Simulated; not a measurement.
Question: Species: the hassium ion Hs2+. Configuration: [Rn] 5f14 6d5 7s1. Calculated with a radial shooting solver on a logarithmic mesh with Libxc functionals: Dirac Kohn-Sham, relativistic LDA (MacDonald-Vosko exchange, VWN5 correlation), spin-unpolarised, spherical densities, finite nucleus; open shells fill j = l - 1/2 first; Fermi nuclear charge, rms radius 5.97 fm (estimated from 0.836 A^(1/3) + 0.57 fm). Some entries of the table are withheld. Estimate them.

orbital,occ.,eigenvalue (Ry),<r> (bohr)
1s1/2,2,(1),0.01059
2s1/2,2,-2524.747,0.04345
2p1/2,2,-2454.783,0.03412
2p3/2,4,-1818.060,0.04671
3s1/2,2,(2),0.1144
3p1/2,2,-637.1211,0.1062
3p3/2,4,-484.2114,0.1286
3d3/2,4,-432.1561,0.1097
3d5/2,6,-404.6041,0.1160
4s1/2,2,-188.0354,0.2457
4p1/2,2,-171.9135,(3)
4p3/2,4,-128.9450,(4)
4d3/2,4,-103.8181,0.2747
4d5/2,6,-96.55864,0.2860
4f5/2,6,(5),0.2657
4f7/2,8,(6),0.2710
5s1/2,2,-47.61194,0.4895
5p1/2,2,-40.56625,0.4993
5p3/2,4,-28.58071,0.5835
5d3/2,4,-18.31749,0.6231
5d5/2,6,-16.57575,0.6497
6s1/2,2,-8.95513,1.032
6p1/2,2,-6.58561,1.116
5f5/2,6,-4.69017,0.7928
6p3/2,4,-4.36381,1.360
5f7/2,8,-4.35946,0.8135
6d3/2,4,-1.78298,1.838
7s1/2,1,-1.74531,2.514
6d5/2,1,-1.61872,1.956

Answer: 
(1) 1s1/2 eigenvalue (Ry): -12638.80
(2) 3s1/2 eigenvalue (Ry): -670.5934
(3) 4p1/2 <r> (bohr): 0.2415
(4) 4p3/2 <r> (bohr): 0.2831
(5) 4f5/2 eigenvalue (Ry): -63.31366
(6) 4f7/2 eigenvalue (Ry): -61.20156

Timing: the calculation behind this took 0.21 s of wall time on one thread (processor not recorded).
